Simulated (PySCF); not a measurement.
# One elementary step

Start structure (CH7ClOSi, singlet), relaxed at PBE0-D4/def2-TZVP:

```
11
angstrom
Si -1.0753 -0.5440 0.9483
O 0.1320 0.1541 0.0534
C 0.6107 -0.4252 -1.1481
H -1.2912 0.3573 2.1000
H -2.3072 -0.6710 0.1252
H -0.6556 -1.8985 1.3951
H 0.8737 1.7225 0.3465
Cl 1.4961 2.8672 0.4350
H 1.3918 0.2227 -1.5469
H 1.0345 -1.4169 -0.9617
H -0.1909 -0.5097 -1.8884
```

The step: CH₆OSi ([CH3][O][SiH3]) + HCl → SiH₃Cl ([SiH3][Cl]) + CH₄O ([CH3][OH]); bonds formed: Si1–Cl8, O2–H7; bonds broken: Si1–O2, H7–Cl8. Computed with PySCF 2.14 with density fitting (its default auxiliary sets; JK sets also for MP2 and CCSD(T)) (basis: def2-TZVPP and def2-QZVPP); correlated methods freeze the cores. Extrapolation: Hartree–Fock as exp(−7.88 √X), correlation as X^−2.97. Energies below are by CCSD(T) at an estimated basis limit (MP2 extrapolated from triple and quadruple zeta, plus CCSD(T) − MP2 in triple zeta).

(1) What are the electronic barrier and the energy of the step, from the start structure to the end structure? (Judge from chemistry; the value comes from the calculation.)

No T1 diagnostic of these runs exceeds 0.011.

## Answers

(1) The calculation gives: Barrier 77.5 kJ/mol; step energy 2.6 kJ/mol (uphill); reverse barrier, their difference, 74.9 kJ/mol. Barrier and step energy count from the start structure, the reverse barrier from the end structure.

The saddle point: One imaginary mode of 85i cm⁻¹.
| pair | start (Å) | saddle (Å) | end (Å) |
| --- | --- | --- | --- |
| Si1–Cl8 | 4.30 | 2.44 | 2.07 |
| O2–H7 | 1.76 | 1.01 | 0.96 |
| Si1–O2 | 1.66 | 1.84 | 3.09 |
| H7–Cl8 | 1.31 | 1.92 | 2.69 |

Zero-point energy (harmonic, PBE0-D4): ZPE is 200.1 kJ/mol at the start and 209.2 kJ/mol at the saddle, so the barrier goes from 77.5 to 86.6 kJ/mol.

Hydrogen chloride, the by-product of chloride precursors, can attack films and sites by steps of this kind.

Labels in which every atom is bracketed show which atoms are joined, not bond orders.

For scale, one of the runs: CCSD(T)/def2-TZVPP, 244 basis functions, launched by `OMP_NUM_THREADS=4 python run.py`. The run took 21 min on 4 CPU threads of an Arm Neoverse V1 (shared host), with 4.9 GiB of host memory at its peak.
